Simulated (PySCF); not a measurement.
B(H)3(NH3) (BH6N), SMILES B.N (of its parts, which are bonded in the computed structure), neutral, multiplicity 1. Atoms are numbered in the order given.

```xyz
8

B      0.0000     0.0000     0.9252
H      0.0000    -1.1695     1.2391
H      1.0128     0.5847     1.2391
H     -1.0128     0.5847     1.2391
N      0.0000     0.0000    -0.7249
H     -0.8213    -0.4742    -1.0898
H      0.8213    -0.4742    -1.0898
H      0.0000     0.9484    -1.0898
```

Geometry optimised at r2SCAN-D4/def2-TZVP.

All values below come from PySCF with B3LYP/def2-TZVPD.

ESP charges are fitted to the potential on shells at 1.4 to 2.0 van der Waals radii. Atomic charges (e):

| atom | ESP fit | meta-Löwdin | IAO |
|---|---|---|---|
| B1 | 0.35 | [?] | -0.36 |
| H2 | -0.23 | [?] | -0.03 |
| H3 | -0.23 | [?] | -0.03 |
| H4 | -0.23 | [?] | -0.03 |
| N5 | -0.56 | [?] | -0.43 |
| H6 | 0.30 | [?] | 0.30 |
| H7 | 0.30 | [?] | 0.30 |
| H8 | 0.30 | [?] | 0.30 |

Complete the blanks. (An estimate is asked for; the answer gives what the named calculation found.)


- B1, meta-Löwdin: -0.39
- H2, meta-Löwdin: -0.03
- H3, meta-Löwdin: -0.03
- H4, meta-Löwdin: -0.03
- N5, meta-Löwdin: -0.30
- H6, meta-Löwdin: 0.26
- H7, meta-Löwdin: 0.26
- H8, meta-Löwdin: 0.26
